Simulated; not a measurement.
The radon ion Rn4+, configuration [Hg] 6p2 (the NIST ground configuration). Method: Dirac Kohn-Sham, PBE, spin-unpolarised, spherical densities, finite nucleus; open shells are shared between the two j in proportion to 2j + 1; Fermi nuclear charge, rms radius 5.6915 fm; computed with a radial shooting solver on a logarithmic mesh with Libxc functionals. Some entries of the table are withheld. Estimate them.

orbital,occ.,eigenvalue (eV),r(max) (bohr),<1/r> (bohr^-1)
1s1/2,2,-98399.76,0.009127,109.2
2s1/2,2,(1),0.05366,27.24
2p1/2,2,-17270.42,0.03889,27.20
2p3/2,4,-14519.95,0.04708,21.08
3s1/2,2,-4431.930,0.1511,9.968
3p1/2,2,-4126.639,0.1403,9.882
3p3/2,4,-3504.564,0.1568,8.274
3d3/2,4,-3005.409,0.1212,8.175
3d5/2,6,-2875.153,0.1257,7.830
4s1/2,2,-1089.791,0.3381,4.253
4p1/2,2,-954.7950,(2),4.145
4p3/2,4,-798.4234,(3),3.590
4d3/2,4,(4),0.3569,3.401
4d5/2,6,(5),0.3666,3.280
4f5/2,6,-263.6712,0.3186,2.975
4f7/2,8,-256.6266,0.3230,2.929
5s1/2,2,-244.2693,0.7208,1.822
5p1/2,2,-195.2710,0.7489,(6)
5p3/2,4,-162.5170,0.8225,(7)
5d3/2,4,-91.9193,0.9190,(8)
5d5/2,6,-87.4234,0.9455,(9)
6s1/2,2,-61.7465,1.604,0.7500
6p1/2,0.666667,-48.5887,(10),0.6634
6p3/2,1.33333,-43.2931,(11),0.5964

Answer. 
(1) 2s1/2 eigenvalue (eV): -17938.39
(2) 4p1/2 r(max) (bohr): 0.3347
(3) 4p3/2 r(max) (bohr): 0.3674
(4) 4d3/2 eigenvalue (eV): -579.0882
(5) 4d5/2 eigenvalue (eV): -549.9476
(6) 5p1/2 <1/r> (bohr^-1): 1.706
(7) 5p3/2 <1/r> (bohr^-1): 1.504
(8) 5d3/2 <1/r> (bohr^-1): 1.258
(9) 5d5/2 <1/r> (bohr^-1): 1.215
(10) 6p1/2 r(max) (bohr): 1.774
(11) 6p3/2 r(max) (bohr): 1.956

Timing: the run behind this took 0.16 s of wall time on one thread (processor not recorded).
